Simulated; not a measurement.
Values are calculated unless marked as measured or tabulated.
Neutral fluorine, configuration 1s1 2s2 2p5 3s1 (not the ground configuration). Code: a radial shooting solver on a logarithmic mesh with Libxc functionals. Model: Dirac Kohn-Sham, exchange-only B88, spin-unpolarised, spherical densities, finite nucleus; open shells are shared between the two j in proportion to 2j + 1; Fermi nuclear charge, rms radius 2.8976 fm.

X-ray form factor f0, the Fourier transform of the density (f0(0) = 9):

| sin(theta)/lambda (1/angstrom) | f0 (electrons) |
|---|---|
| 0.05 | 8.504 |
| 0.1 | 7.660 |
| 0.15 | 6.928 |
| 0.2 | 6.229 |
| 0.25 | 5.511 |
| 0.3 | 4.796 |
| 0.4 | 3.508 |
| 0.5 | 2.519 |
| 0.6 | 1.828 |
| 0.8 | 1.084 |
| 1 | 0.791 |
| 1.25 | 0.648 |
| 1.5 | 0.569 |
| 2 | 0.433 |

Time and hardware: the calculation behind this took 0.1 s of wall time on one thread of Arm Neoverse N1. The host was shared with other jobs.
